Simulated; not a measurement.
Values are calculated unless marked as measured or tabulated.
Isoelectronic series with 31 electrons, all held in the configuration [Ar] 3d10 4s2 4p1, which need not be the ground one along the series. Code: a radial shooting solver on a logarithmic mesh with Libxc functionals. Model: scalar-relativistic Kohn-Sham, PBE, spin-unpolarised, spherical densities, finite nucleus; Fermi nuclear charge, rms radius of each element as measured or else 0.836 A^(1/3) + 0.57 fm. Total energies (hartree) and mean radii <r> (bohr):

ion    E (hartree)      4p      4s       3d
No71+  -31801.0504  0.2588  0.2445   0.1180
Lr72+  -32569.7891  0.2554  0.2408   0.1165
Rf73+  -33352.7574  0.2520  0.2372   0.1151
Db74+  -34149.8159  0.2488  0.2336   0.1138
Sg75+  -34961.3039  0.2456  0.2300   0.1124
Bh76+  -35787.5782  0.2424  0.2266   0.1111
Hs77+  -36629.2830  0.2393  0.2232   0.1099
Mt78+  -37485.2790  0.2363  0.2198   0.1086
Ds79+  -38357.5389  0.2334  0.2165   0.1074
Rg80+  -39246.9493  0.2305  0.2133   0.1062
Cn81+  -40152.6799  0.2277  0.2101   0.1050
Fl83+  -42016.6921  0.2222  0.2038   0.1027
Mc84+  -42976.5521  0.2196  0.2008   0.1016
Lv85+  -43954.5929  0.2169  0.1978   0.1005
Ts86+  -44952.6995  0.2144  0.1948  0.09945
Og87+  -45971.0038  0.2119  0.1919  0.09841

Run times: 16 timed runs behind this needed 0.09 to 0.13 s of wall time each (median 0.11 s), on one thread (processor not recorded).
